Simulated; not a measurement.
Results of a calculation; reference values are marked as such.
Exchange energies: the exact (Fock) value of the Kohn-Sham orbitals and density-functional approximations, in hartree. Species: Bk4+ [Rn] 5f7; Cm3+ [Rn] 5f7; Al10+ [He] 2s1; Ni16+ [Ne] 3s2; La3+ [Xe]. Level of theory: non-relativistic Kohn-Sham, exchange-only B88, spin-polarised, spherical densities, point nucleus (a radial shooting solver on a logarithmic mesh with Libxc functionals). Every spin shell is full or empty, so the densities are truly spherical. Functionals are evaluated on that one density, not self-consistently.

exact: Bk4+ -469.217; Cm3+ -461.895; Al10+ -9.00101; Ni16+ -45.8926; La3+ -193.697
LDA: Bk4+ -452.77; Cm3+ -445.67; Al10+ -7.8111; Ni16+ -42.307; La3+ -184.73
B88: Bk4+ -469.42; Cm3+ -462.12; Al10+ -8.9674; Ni16+ -45.885; La3+ -193.74
PBE: Bk4+ -467.59; Cm3+ -460.32; Al10+ -8.8790; Ni16+ -45.630; La3+ -192.87
PBEsol: Bk4+ -461.35; Cm3+ -454.15; Al10+ -8.4964; Ni16+ -44.311; La3+ -189.48
OPTX: Bk4+ -479.09; Cm3+ -471.59; Al10+ -8.9813; Ni16+ -45.948; La3+ -196.32
WC: Bk4+ -466.46; Cm3+ -459.20; Al10+ -8.7000; Ni16+ -45.169; La3+ -192.11
SOGGA: Bk4+ -461.32; Cm3+ -454.12; Al10+ -8.4805; Ni16+ -44.291; La3+ -189.46
SCAN: Bk4+ -469.19; Cm3+ -461.91; Al10+ -8.9827; Ni16+ -45.973; La3+ -193.95
Tao-Mo: Bk4+ -465.28; Cm3+ -458.04; Al10+ -9.0414; Ni16+ -45.751; La3+ -192.08
MVS: Bk4+ -469.35; Cm3+ -462.05; Al10+ -8.9672; Ni16+ -45.687; La3+ -193.79

Timing: 5 timed runs behind this took 0.06 to 0.31 s of wall time each (median 0.19 s), on one thread (processor not recorded).
